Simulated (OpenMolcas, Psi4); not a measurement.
## Worked example: vertical ionisation energy of CH4FOSi (SMILES [CH2][SiH](O)F)

CH4FOSi has 8 atoms, charge 0, and is taken as a doublet. SMILES: `[CH2][SiH](O)F`. The coordinates come from a PBE0-D4/def2-TZVP relaxation. This is one conformer, not always the lowest.

Both states at this one shape; open shells run unrestricted unless said. 1 Eh = 27.2114 eV.

| level | program | doublet CH4FOSi (Eh) | singlet CH4FOSi+ (Eh) |
| --- | --- | --- | --- |
| UPBE/def2-SVP | OpenMolcas | -504.471497 | -504.114883 |
| UB3LYP/def2-SVP | OpenMolcas | -504.879789 | -504.516426 |
| UMP2/def2-SVP, 8 core orbitals frozen | Psi4 | -503.823279 | -503.460716 |

Task: Work out the vertical ionisation energy at each level.

Result: 
1. UPBE/def2-SVP: -504.114883 − (-504.471497) = 0.356614 Eh = 9.70 eV.
2. UB3LYP/def2-SVP: -504.516426 − (-504.879789) = 0.363363 Eh = 9.89 eV.
3. UMP2/def2-SVP: -503.460716 − (-503.823279) = 0.362563 Eh = 9.87 eV.

No measured value is set beside it here; the levels span 9.70 to 9.89 eV.

Wall times with 8 atoms in the input: Psi4 (2 runs), 3.9 to 4.2 s each on one thread of Intel Xeon 6975P-C (Granite Rapids). Each time covers all that its run computed. The hosts were shared with other jobs.
